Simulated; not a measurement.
Input:

Input:
```yaml
crystal:
  periodic: [false, false, false]
  atoms:
    - {symbol: Ga, position_ang: [-0.00000000, -0.00000000, -0.79294171]}
    - {symbol: Cl, position_ang: [0.00000000, 0.00000000, 1.44595253]}
basis:
  gaussian:
    orbitals: def2-TZVPD
hamiltonian:
  xc: {name: HSE06}
output: {forces: true}
```

Task: Which total energy does the run end on?

Result: -2384.72042 Eh (HSE06/def2-TZVPD). The basis has 100 functions.
